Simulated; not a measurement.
Calculated with an electronic-structure code (gas phase, PBE0-D4/def2-TZVP geometries, no zero-point term in ΔE). CBS: MP2 limit from def2 TZ/QZ plus the TZ coupled-cluster correction, frozen cores. This one scheme is used for every species. DFT in def2-TZVPP. Each species was taken in one conformer, which may not be the lowest.

`C[SiH](O)O[SiH3]` + H₂O → `C[SiH](O)O` + `O[SiH3]`  (formal hydrolysis of the Si–O bond)

Is it downhill or uphill in electronic energy at CCSD(T)/CBS, and by how much? (Best estimate.)

The calculation gave: Uphill: ΔE = +0.22 eV.

What do these levels give: revPBE-D4, BLYP-D4, r2SCANh-D4, ωB97X-V, HF/def2-QZVPP, HF/CBS(def2)? (Best estimate.)

The calculation gave: revPBE-D4 0.17, BLYP-D4 0.19, r2SCANh-D4 0.17, ωB97X-V 0.17, HF/def2-QZVPP 0.22, HF/CBS(def2) 0.22 eV.

Largest T1 diagnostic among the species: 0.011.

Leaving LDA and LC-ωPBE aside and taking each functional with its dispersion term where it has one, the values, not all of them listed here, spread over 0.09 eV, from PBE-D4 to BHLYP-D4. From PBE to PBE0 (25 % exact exchange), in def2-TZVPP and without D4, ΔE moves by +0.03 eV. The D4 term adds +0.07 eV with B3LYP and +0.04 eV with PBE0; it sums over pairs of atoms, weighted by their polarisabilities, and B3LYP, whose exchange is more repulsive, gets the larger term.

B3LYP here is the variant with VWN-RPA as its local correlation; programs differ in this.

Wall-clock times of runs on species here (3 to 13 atoms): revPBE-D4/def2-TZVPP single point (4 runs), 0.2 to 2.5 s each; BHLYP-D4/def2-TZVPP single point (4 runs), 0.25 to 4.4 s each; wB97X-V/def2-TZVPP single point (4 runs), 0.5 to 11 s each; PBE0-D4/def2-TZVP vibrational analysis (4 runs), 0.8 s to 3.4 min each. They ran on 2 to 4 threads of Arm Neoverse V1 (where recorded). Some hosts were shared, so the times are rough. The program was a development build.
